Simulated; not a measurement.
Reactions of CH7FGeSi, SMILES `F[SiH2][CH2][GeH3]`.

Computed with an electronic-structure code on PBE0-D4/def2-TZVP structures; ΔE is electronic, products minus reactants. CCSD(T)/CBS adds triple-zeta CCSD(T) − MP2 to the extrapolated MP2 energy (def2 sets, frozen cores). This one scheme is used for every species. DFT in def2-TZVPP. Open shells (•) are unrestricted, without spin–orbit coupling. Elements past krypton have def2 core potentials. For Ge, Sn outer-core shells are correlated without core-valence functions, which leaves a few kJ/mol of doubt a bond. Scalar relativity is left out up to krypton. One conformer a species, not always the lowest.

| reaction | CCSD(T)/CBS(def2) (kJ/mol) |
| --- | --- |
| `F[SiH2][CH2][GeH3]` → `[F][GeH2][CH2][SiH3]` | 77 |
| `F[SiH2][CH2][GeH3]` + `BC[SiH2]O` → `O[SiH2][CH2][GeH3]` + `BC[SiH2]F` | 2 |
| `F[SiH2][CH2][GeH3]` + `Cc1ccc[nH]1` → `C[SiH2][CH2][GeH3]` + `Fc1ccc[nH]1` | ? |
| `F[SiH2][CH2][GeH3]` → `[CH2][GeH3]`• + `F[SiH2]`• | ? |
| `F[SiH2][CH2][GeH3]` → `F[CH2][GeH3]` + `[SiH2]` | 494 |
| `F[SiH2][CH2][GeH3]` + `C=[N][SnH2][CH3]` → `[CH3][SnH2][SiH2]F` + `C=N[CH2][GeH3]` | 56 |
| `F[SiH2][CH2][GeH3]` + `N[SiH](F)F` → `F[SiH2]N[SiH](F)F` + `[CH3][GeH3]` | ? |
| `F[SiH2][CH2][GeH3]` + `[CH3][Al]([CH3])[F]` → `[CH3][Al]([F])[SiH2]F` + `C[CH2][GeH3]` | 77 |
| `F[SiH2][CH2][GeH3]` + `CN[SiH2]Cl` → `CN([SiH2]F)[SiH2]Cl` + `[CH3][GeH3]` | -62 |
| `F[SiH2][CH2][GeH3]` + `CN[SiH3]` → `C[N]([SiH3])[GeH3]` + `C[SiH2]F` | -17 |

**Question.** Fill in the missing values. (Estimate.)

**Answer.** Computed: `F[SiH2][CH2][GeH3]` + `Cc1ccc[nH]1` → `C[SiH2][CH2][GeH3]` + `Fc1ccc[nH]1`: +202.8 kJ/mol; `F[SiH2][CH2][GeH3]` → `[CH2][GeH3]`• + `F[SiH2]`•: +414.9 kJ/mol; `F[SiH2][CH2][GeH3]` + `N[SiH](F)F` → `F[SiH2]N[SiH](F)F` + `[CH3][GeH3]`: -64.2 kJ/mol.

Largest T1 diagnostic: 0.014, for `F[SiH2]`•.

Wall times of runs on species here (3 to 14 atoms): PBE0-D4/def2-TZVPP single point (26 runs), 0.25 to 20 s each on 2 to 4 threads, plus one NVIDIA H100 GPU for 2 of the runs; PBE0-D4/def2-TZVP vibrational analysis (19 runs), 0.9 s to 9.5 min each on 2 to 4 threads. They ran on various AMD EPYC, Arm Neoverse and Intel Xeon processors (where recorded). Some hosts and some GPUs were shared, so the times are rough. The program was a development build.
